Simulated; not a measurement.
`C[N]1B[SiH2][AlH]1`, relaxed with RKS PBE0-D4/def2-TZVP from a PBE-D4/def2-SVP geometry. The force threshold is 0.005 eV/Å; the program also tests the step.

Charge 0, multiplicity 1.

Start:

```xyz
12

C    -0.705    1.516   -1.059
N    -0.274    0.373   -0.265
B     1.078    0.084    0.065
Si    1.065   -1.567    1.292
Al   -1.142   -1.124    0.438
H     0.160    2.047   -1.507
H    -1.264    2.246   -0.432
H    -1.391    1.207   -1.877
H     2.002    0.756   -0.370
H     1.833   -2.803    0.899
H     1.310   -1.289    2.755
H    -2.673   -1.444    0.061
```

```json
{"step": "1", "energy (eV)": "-17783.8527", "largest force (eV/Å)": "0.553", "largest move (Å)": "0.000"}
{"step": "2", "energy (eV)": "-17783.8943", "largest force (eV/Å)": "0.234", "largest move (Å)": "0.033"}
{"step": "3", "energy (eV)": "-17783.8998", "largest force (eV/Å)": "0.054", "largest move (Å)": "0.019"}
{"step": "4", "energy (eV)": "-17783.9001", "largest force (eV/Å)": "0.050", "largest move (Å)": "0.009"}
{"step": "5", "energy (eV)": "-17783.9003", "largest force (eV/Å)": "0.010", "largest move (Å)": "0.005"}
{"step": "6 (rejected)", "energy (eV)": "-17783.9003", "largest force (eV/Å)": "0.026", "largest move (Å)": "0.012"}
{"step": "7", "energy (eV)": "-17783.9004", "largest force (eV/Å)": "0.006", "largest move (Å)": "0.006"}
{"step": "8", "energy (eV)": "-17783.9007", "largest force (eV/Å)": "0.040", "largest move (Å)": "0.029"}
{"step": "9", "energy (eV)": "-17783.9009", "largest force (eV/Å)": "0.046", "largest move (Å)": "0.025"}
{"step": "10", "energy (eV)": "-17783.9012", "largest force (eV/Å)": "0.033", "largest move (Å)": "0.041"}
{"step": "11", "energy (eV)": "-17783.9013", "largest force (eV/Å)": "0.023", "largest move (Å)": "0.021"}
{"step": "12", "energy (eV)": "-17783.9015", "largest force (eV/Å)": "0.032", "largest move (Å)": "0.031"}
{"step": "13", "energy (eV)": "-17783.9015", "largest force (eV/Å)": "0.047", "largest move (Å)": "0.032"}
{"step": "14", "energy (eV)": "-17783.9017", "largest force (eV/Å)": "0.041", "largest move (Å)": "0.011"}
{"step": "15", "energy (eV)": "-17783.9017", "largest force (eV/Å)": "0.031", "largest move (Å)": "0.010"}
{"step": "16", "energy (eV)": "-17783.9019", "largest force (eV/Å)": "0.024", "largest move (Å)": "0.011"}
{"step": "17", "energy (eV)": "-17783.9019", "largest force (eV/Å)": "0.009", "largest move (Å)": "0.010"}
{"step": "18", "energy (eV)": "-17783.9020", "largest force (eV/Å)": "0.009", "largest move (Å)": "0.017"}
{"step": "19", "energy (eV)": "-17783.9020", "largest force (eV/Å)": "0.013", "largest move (Å)": "0.021"}
{"step": "20", "energy (eV)": "-17783.9020", "largest force (eV/Å)": "0.008", "largest move (Å)": "0.007"}
{"step": "21", "energy (eV)": "-17783.9020", "largest force (eV/Å)": "0.009", "largest move (Å)": "0.021"}
{"step": "22", "energy (eV)": "-17783.9020", "largest force (eV/Å)": "0.009", "largest move (Å)": "0.011"}
{"step": "23", "energy (eV)": "-17783.9020", "largest force (eV/Å)": "0.007", "largest move (Å)": "0.002"}
{"step": "24", "energy (eV)": "-17783.9020", "largest force (eV/Å)": "0.004", "largest move (Å)": "0.002"}
{"step": "25", "energy (eV)": "-17783.9021", "largest force (eV/Å)": "0.003", "largest move (Å)": "0.006"}
{"step": "26", "energy (eV)": "-17783.9021", "largest force (eV/Å)": "0.003", "largest move (Å)": "0.007"}
```

End:

```xyz
12

C    -0.686    1.464   -1.116
N    -0.270    0.350   -0.287
B     1.059    0.126    0.122
Si    1.055   -1.574    1.265
Al   -1.150   -1.063    0.486
H     0.167    2.096   -1.373
H    -1.428    2.081   -0.600
H    -1.145    1.112   -2.044
H     1.946    0.869   -0.206
H     1.781   -2.758    0.727
H     1.388   -1.423    2.708
H    -2.717   -1.281    0.318
```

Hardware: 4 threads of an Arm Neoverse V1 on a shared host. Wall time 100 s, peak host memory 0.58 GiB.
